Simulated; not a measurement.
A set of 12 reactions (hydrolysis), with CCSD(T)/CBS values in kJ/mol:

| reaction | ΔE |
| --- | --- |
| `N=C(F)C=O` + H₂O → `N=C(O)F` + `C=O` | 13.1 |
| `CN(C)[Si]Cl` + H₂O → `CN(C)[Si]O` + HCl | 17.3 |
| `B[SiH](B)[SiH2]C` + H₂O → `B[SiH](B)O` + `C[SiH3]` | -54.4 |
| `OC[SiH]1C[SiH2]1` + H₂O → `O[SiH]1C[SiH2]1` + CH₃OH | -97.6 |
| `C[SiH2][GeH2][SH]` + H₂O → `[OH][GeH2][SH]` + `C[SiH3]` | -9.4 |
| `N#C[Si](Cl)(Cl)Cl` + H₂O → `O[Si](Cl)(Cl)Cl` + `C#N` | -82.0 |
| `[CH3][Cd][Br]` + H₂O → `[CH3][Cd][OH]` + HBr | 144.6 |
| `C[SiH2][Al]([F])[SiH3]` + H₂O → `[OH][Al]([F])[SiH3]` + `C[SiH3]` | -145.1 |
| `C#[C][SnH]([CH3])[CH3]` + H₂O → `[CH3][SnH]([CH3])[OH]` + `C#C` | 0.9 |
| `C#CBF` + H₂O → `C#CBO` + H–F | -2.0 |
| `C[CH](C)[AlH][SH]` + H₂O → `C[CH](C)[AlH][OH]` + H₂S | -15.0 |
| `CO[SiH](O)[GeH2][OH]` + H₂O → `[OH][GeH2][SiH](O)O` + CH₃OH | 6.3 |

Computed with an electronic-structure code on PBE0-D4/def2-TZVP structures; ΔE is electronic, products minus reactants. CBS: MP2 limit from def2 TZ/QZ plus the TZ coupled-cluster correction, frozen cores. This one scheme is used for every species. DFT in def2-TZVPP. B3LYP here is the variant with VWN-RPA as its local correlation; programs differ in this. Elements past krypton have def2 core potentials. For Br, Cd, Ge, Sn outer-core shells are correlated without core-valence functions, which leaves a few kJ/mol of doubt a bond. Scalar relativity is left out up to krypton. One conformer a species, not always the lowest. Close contacts that the SMILES don't draw, and that count in the energies: H···Si 1.64 Å in `OC[SiH]1C[SiH2]1`; H···Si 1.63 Å in `O[SiH]1C[SiH2]1`.

Q: Give the mean, mean absolute and largest difference (level minus CCSD(T)/CBS, kJ/mol) for: PBE-D4, PBE0-D4, B3LYP-D4, ωB97X-V, ωB97M-V, B2PLYP, PBE, r2SCAN, PBE0, SCS-MP2/def2-TZVPP, CCSD(T)/def2-TZVPP, MP2/def2-QZVPP, MP2/CBS(def2), CCSD/CBS(def2). (Estimate.)

A: The calculation gave: 
| level | mean | mean absolute | largest |
| --- | --- | --- | --- |
| PBE-D4 | 4.0 | 9.1 | 22.6 |
| PBE0-D4 | 3.5 | 6.3 | 15.1 |
| B3LYP-D4 | -3.8 | 4.3 | -9.1 |
| ωB97X-V | -5.4 | 5.9 | -13.9 |
| ωB97M-V | -4.6 | 4.9 | -11.5 |
| B2PLYP | -7.5 | 8.0 | -13.9 |
| PBE | 0.9 | 7.2 | 16.0 |
| r2SCAN | -4.0 | 4.8 | -12.3 |
| PBE0 | 0.6 | 4.2 | -13.5 |
| SCS-MP2/def2-TZVPP | -6.5 | 7.4 | -16.0 |
| CCSD(T)/def2-TZVPP | -2.6 | 3.5 | -6.9 |
| MP2/def2-QZVPP | -1.3 | 2.9 | -11.0 |
| MP2/CBS(def2) | 0.1 | 2.5 | -9.6 |
| CCSD/CBS(def2) | -2.1 | 3.1 | -8.1 |

The largest T1 diagnostic in the set is 0.015, for `C=O` (customary mark 0.02).

CCSD(T)/CBS is a level of theory with its own doubt, and the functionals carry their triple-zeta basis error, so these figures describe this set and don't rank the functionals.

Wall times of runs on species here (2 to 15 atoms): PBE-D4/def2-TZVPP single point (34 runs), 0.2 to 6.5 s each on 2 to 4 threads, plus one NVIDIA H100 GPU for 2 of the runs; B97M-V/def2-TZVPP single point (27 runs), 0.45 to 17 s each on 2 to 4 threads; PBE0-D4/def2-TZVP relaxation (34 runs), 0.6 s to 2.2 min each on 2 to 4 threads, plus one NVIDIA H100 GPU for 3 of the runs; PBE0-D4/def2-TZVP vibrational analysis (27 runs), 0.8 s to 4.6 min each on 2 to 4 threads. They ran on various AMD EPYC, Arm Neoverse and Intel Xeon processors (where recorded). Some hosts and some GPUs were shared, and the program was a development build.
